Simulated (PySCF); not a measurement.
H₈N₂OSi₂. Atoms are numbered in the order given.

```xyz
13

N      2.1964     1.0645     0.5380
Si     1.2388     0.2615    -0.7075
Si    -0.7296    -0.5690     0.2628
N     -1.4101     0.8180     1.0887
O     -1.6772    -1.2971    -0.9397
H      2.8613     0.4608     1.0313
H      1.6341     1.5631     1.2375
H      2.1082    -0.8031    -1.3222
H      0.8689     1.2504    -1.7879
H     -0.4783    -1.5450     1.3908
H     -1.6866     1.6378     0.5407
H     -2.0469     0.6903     1.8798
H     -2.4757    -1.7497    -0.6130
```

Coordinates come from a PBE-D3(BJ)/def2-SVP optimisation. The structure was generated by enumeration; whether it is a known compound was not checked. The values are those of a single conformer.

All values below come from r2SCAN/def2-TZVP (PySCF).

Atomic charges (e):

```
atom  meta-Löwdin    IAO
----  -----------  -----
N1          -0.73  -0.85
Si2          0.47   0.60
Si3           ___   0.91
N4          -0.74  -0.86
O5            ___  -0.80
H6            ___   0.27
H7            ___   0.27
H8            ___  -0.12
H9            ___  -0.13
H10         -0.13  -0.17
H11           ___   0.27
H12           ___   0.27
H13          0.34   0.36
```

Task: Complete the blanks. (Estimate from the structure and the level; the computed values follow.)

Result: 
- Si3, meta-Löwdin: 0.80
- O5, meta-Löwdin: -0.76
- H6, meta-Löwdin: 0.23
- H7, meta-Löwdin: 0.23
- H8, meta-Löwdin: -0.09
- H9, meta-Löwdin: -0.10
- H11, meta-Löwdin: 0.23
- H12, meta-Löwdin: 0.23

Computed Mayer and Wiberg (Löwdin basis) orders of the bonds:
```csv
bond,Mayer,Wiberg
N1–Si2,1.10,1.50
Si2–Si3,0.93,1.04
Si3–N4,1.11,1.52
Si3–O5,1.16,1.64
N1–H6,0.92,0.96
N1–H7,0.91,0.95
Si2–H8,0.94,0.93
Si2–H9,0.92,0.93
Si3–H10,0.91,0.90
N4–H11,0.91,0.96
N4–H12,0.91,0.96
O5–H13,0.88,1.02
```
